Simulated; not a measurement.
Compare A (`C[BH][SnH2][Cl]`) with its isomer B (`[BH2][SnH2][CH2]Cl`).

Computed with an electronic-structure code on PBE0-D4/def2-TZVP structures; ΔE is electronic, products minus reactants. CCSD(T)/CBS is the MP2 limit (def2-TZVPP, def2-QZVPP) plus CCSD(T) − MP2 in def2-TZVPP, frozen cores. DFT in def2-TZVPP. B3LYP here is the variant with VWN-RPA as its local correlation; programs differ in this. Elements past krypton have def2 core potentials. For Sn outer-core shells are correlated without core-valence functions, which leaves a few kJ/mol of doubt a bond. Each species was taken in one conformer, which may not be the lowest. Close contacts that the SMILES don't draw, and that count in the energies: Cl···B 2.10 Å in `[BH2][SnH2][CH2]Cl`.

A:

Z-matrix (Å, degrees):
```
C
B 1 1.545
H 1 1.091 2 117.3
H 1 1.106 2 102.9 3 116.4
H 1 1.093 2 113.6 3 -130.5
Sn 2 2.255 1 122.7 3 -19.5
H 2 1.196 1 120.5 3 164.1
Cl 6 2.351 2 108.2 1 -167.2
H 6 1.710 2 115.9 1 -50.8
H 6 1.711 2 115.0 1 76.8
```

B:

```xyz
10

B    -0.515   -0.194    1.550
Sn    0.593   -1.019   -0.243
C    -0.014    0.924   -1.112
Cl   -0.885    1.506    0.377
H    -1.607   -0.624    1.777
H     0.134    0.226    2.461
H    -0.023   -2.264   -1.247
H     2.301   -1.130   -0.332
H     0.764    1.657   -1.317
H    -0.749    0.918   -1.914
```

**Question.** Which isomer does CCSD(T)/CBS put lower? Give the gap. (Estimate.)

**Answer.** The program gave: A, by 44.9 kcal/mol.

**Question.** Give E(B) − E(A) in kcal/mol with PBE-D4, LDA (SPW92), CCSD/def2-TZVPP, PBE0-D4, B2PLYP, CCSD(T)/def2-SVP, B3LYP-D4. (Best estimate.)

**Answer.** The program gave: PBE-D4 41.8, LDA (SPW92) 37.7, CCSD/def2-TZVPP 47.0, PBE0-D4 44.5, B2PLYP 47.2, CCSD(T)/def2-SVP 47.8, B3LYP-D4 47.3. None reverses the order clearly.

**Question.** Does the order hold for the free energy at 298.15 K (harmonic terms from PBE0-D4)? (Best estimate.)

**Answer.** The program gave: Yes: G(B) − G(A) = +46.2 kcal/mol, for one conformer each. Modes under 60 cm⁻¹, often nearly free rotors, make the harmonic entropy too high.

Largest T1 diagnostic: 0.012.

The D4 term adds −1.7 kcal/mol with B3LYP and −0.8 kcal/mol with PBE0; it sums over pairs of atoms, weighted by their polarisabilities, and B3LYP, whose exchange is more repulsive, gets the larger term. In def2-TZVPP, CCSD(T) changes the Hartree–Fock value by −15.5 kcal/mol (the triples alone add −2.7 kcal/mol) and MP2 changes it by −16.4 kcal/mol.

Wall times of runs on species here (10 atoms): PBE-D4/def2-TZVPP single point (2 runs), 1.4 to 2.5 s each; PBE0-D4/def2-TZVPP single point (2 runs), 1.6 to 3 s each; CCSD(T)/def2-SVP single point (2 runs), 2.8 to 5.5 s each; MP2/def2-QZVPP single point (2 runs), 11 to 19 s each; CCSD(T)/def2-TZVPP single point (2 runs), 38 s to 2.6 min each; PBE0-D4/def2-TZVP vibrational analysis (2 runs), 73 s to 2.2 min each. They ran on 4 threads of Arm Neoverse V1 or Intel Xeon 6975P-C. The hosts were shared, and the program was a development build.
